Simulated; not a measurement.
All-electron atom: Ir2+ in [Xe] 4f14 5d7. Method: scalar-relativistic Kohn-Sham, XLYP, spin-polarised, spherical densities, point nucleus; open shells are filled with parallel spins first (spin-orbit coupling, left out, can overturn this in heavy ions); computed with a radial shooting solver on a logarithmic mesh with Libxc functionals.

Unscreened Slater integrals over Kohn-Sham orbitals (eV). They are taken over the spin-up orbitals. Empty in this configuration: 6s.

\begin{tabular}{lr}
integral & value \\ \hline
F0(5d,5d) & 15.206 \\
F2(5d,5d) & 7.8527 \\
F4(5d,5d) & 5.1760 \\
F0(5d,5p) & 17.540 \\
F2(5d,5p) & 8.5377 \\
G1(5d,5p) & 10.155 \\
G3(5d,5p) & 6.2669 \\
F0(5d,4f) & 19.778 \\
F2(5d,4f) & 4.4832 \\
F4(5d,4f) & 2.0725 \\
G1(5d,4f) & 1.5158 \\
G3(5d,4f) & 1.3945 \\
G5(5d,4f) & 1.1065 \\
F0(5d,6s) & 11.184 \\
G2(5d,6s) & 2.9163 \\
F0(5p,5p) & 21.587 \\
F2(5p,5p) & 11.633 \\
F0(5p,4f) & 26.566 \\
F2(5p,4f) & 8.2967 \\
G2(5p,4f) & 3.3143 \\
G4(5p,4f) & 2.7577 \\
F0(5p,6s) & 11.866 \\
G1(5p,6s) & 0.94995 \\
F0(4f,4f) & 46.570 \\
F2(4f,4f) & 22.902 \\
F4(4f,4f) & 14.533 \\
F6(4f,4f) & 10.504 \\
F0(4f,6s) & 12.608 \\
G3(4f,6s) & 0.37775 \\
F0(6s,6s) & 9.6167 \\
\end{tabular}

Derived for the open shells (J is the average intra-shell exchange parameter used in DFT+U). 5d: Racah B = F2/49 - 5 F4/441 = 0.1016 eV, C = 35 F4/441 = 0.4108 eV, C/B = 4.04, F4/F2 = 0.659, J = (F2 + F4)/14 = 0.9306 eV.

Run time: the calculation behind this took 0.36 s (wall time) on one thread (processor not recorded).
